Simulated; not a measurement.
Pu III, 92 electrons, occupied as [Rn] 5f5 6d1 (not the ground configuration). All-electron calculation, scalar-relativistic Kohn-Sham, PBE, spin-polarised, spherical densities, finite nucleus; open shells are filled with parallel spins first (spin-orbit coupling, left out, can overturn this in heavy ions); Fermi nuclear charge, rms radius 5.8948 fm. Program: a radial shooting solver on a logarithmic mesh with Libxc functionals.

Unscreened Slater integrals over Kohn-Sham orbitals (cm^-1). They are taken over the spin-up orbitals.

integral,value
"F0(6d,6d)",75459
"F2(6d,6d)",40151
"F4(6d,6d)",26752
"F0(6d,5f)",92415
"F2(6d,5f)",31476
"F4(6d,5f)",17038
"G1(6d,5f)",19240
"G3(6d,5f)",14252
"G5(6d,5f)",10691
"F0(6d,6p)",88231
"F2(6d,6p)",41506
"G1(6d,6p)",44564
"G3(6d,6p)",27987
"F0(6d,6s)",91977
"G2(6d,6s)",21344
"F0(5f,5f)",153380
"F2(5f,5f)",75534
"F4(5f,5f)",48981
"F6(5f,5f)",35825
"F0(5f,6p)",126990
"F2(5f,6p)",57792
"G2(5f,6p)",40214
"G4(5f,6p)",29366
"F0(5f,6s)",145160
"G3(5f,6s)",47400
"F0(6p,6p)",114460
"F2(6p,6p)",62645
"F0(6p,6s)",125010
"G1(6p,6s)",77686
"F0(6s,6s)",140720

Derived for the open shells (J is the average intra-shell exchange parameter used in DFT+U). 5f: F4/F2 = 0.648, F6/F2 = 0.474, J = (286 F2 + 195 F4 + 250 F6)/6435 = 6233 cm^-1. 6d: Racah B = F2/49 - 5 F4/441 = 516.1 cm^-1, C = 35 F4/441 = 2123 cm^-1, C/B = 4.11, F4/F2 = 0.666, J = (F2 + F4)/14 = 4779 cm^-1.

The run behind this took 0.27 s of wall time on one thread (processor not recorded).
